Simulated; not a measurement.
`CBN(C)[SiH3]` + `OBCO` → `CB(O)CO` + `BN(C)[SiH3]`  (formal exchange of groups at a C–B bond)

Gas-phase electronic energies from the program, PBE0-D4/def2-TZVP geometries. CCSD(T)/CBS adds triple-zeta CCSD(T) − MP2 to the extrapolated MP2 energy (def2 sets, frozen cores). Functionals use def2-TZVPP. B3LYP here is the variant with VWN-RPA as its local correlation; programs differ in this. One conformer a species, not always the lowest.

| level | ΔE (kJ/mol) | difference from CCSD(T)/CBS |
| --- | --- | --- |
| PBE-D4 | 2.3 | 1.4 |
| r2SCAN-D4 | 0.7 | -0.2 |
| B3LYP-D4 | 0.8 | -0.1 |
| PBE | 1.8 | 0.9 |
| PBE0 | 1.6 | 0.7 |
| B3LYP | 0.2 | -0.7 |
| MP2/def2-TZVPP | 0.1 | -0.8 |
| SCS-MP2/def2-TZVPP | -1.2 | -2.1 |
| CCSD/def2-TZVPP | -1.2 | -2.1 |
| CCSD/CBS(def2) | 0.6 | -0.3 |
| CCSD(T)/CBS | 0.9 | 0 |

Largest T1 diagnostic among the species: 0.012.

CCSD(T)/CBS has its own doubt, a few kJ/mol and more with outer-core shells, so smaller differences from it don't rank the levels.

Wall-clock times of runs on species here: CCSD(T)/def2-TZVPP single point (4 runs), 48 s to 11 min each. They ran on 2 to 4 threads of various AMD EPYC and Arm Neoverse processors (where recorded). Some shared hosts; development build.
